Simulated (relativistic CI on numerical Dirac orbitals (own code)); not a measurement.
# Slater and spin-orbit integrals, Lr¹⁵⁺

Computed by Dirac-Coulomb-Breit CI, KLI orbitals optimised for each configuration, a model potential for QED, unscaled Slater integrals (own radial code, finite nucleus).

Slater integrals F^k, G^k are unscaled and averaged over j, outside the closed core [Kr] 4d10 4f14 5p6 5d10; ζ comes from projecting the Hamiltonian with its Breit term on Σ l·s of the shell.

- 5s2 5f8 6s2: F^2(5f,5f) = 126730, F^4(5f,5f) = 85263, F^6(5f,5f) = 63642, ζ(5f) = 7399.9 cm⁻¹; <r>(5f) = 0.8084, <r^2>(5f) = 0.7476 (bohr units).
- 5s2 5f10: F^2(5f,5f) = 125550, F^4(5f,5f) = 84414, F^6(5f,5f) = 62975, ζ(5f) = 7134.4 cm⁻¹; <r>(5f) = 0.8163, <r^2>(5f) = 0.7622 (bohr units).
- 5s2 5f9 6s: F^2(5f,5f) = 126130, F^4(5f,5f) = 84832, F^6(5f,5f) = 63303, ζ(5f) = 7266.4, G^3(5f,6s) = 55229 cm⁻¹; <r>(5f) = 0.8124, <r^2>(5f) = 0.755, <r>(6s) = 1.04, <r^2>(6s) = 1.198 (bohr units).

Averages of the first 8 configurations, taken without configuration mixing, which lowers the lowest level and can move excited configurations by several eV; other configurations of the list can lie among them:

```
  Configuration  Parity  States  Average energy above the lowest level (eV)
    5s2 5f8 6s2    even    3003                                        14.2
       5s2 5f10    even    1001                                        94.4
     5s2 5f9 6s     odd    4004                                        53.4
 5s2 5f7 6s2 7s     odd    6864                                       119.4
     5s2 5f9 7s     odd    4004                                       195.3
5s2 5f6 6s2 7s2    even    3003                                       232.4
    5s2 5f8 7s2    even    3003                                       303.7
     5s 5f10 6s    even    4004                                       576.4
```

Cost: the calculation behind this took 2 s (wall time) on one thread (processor not recorded).
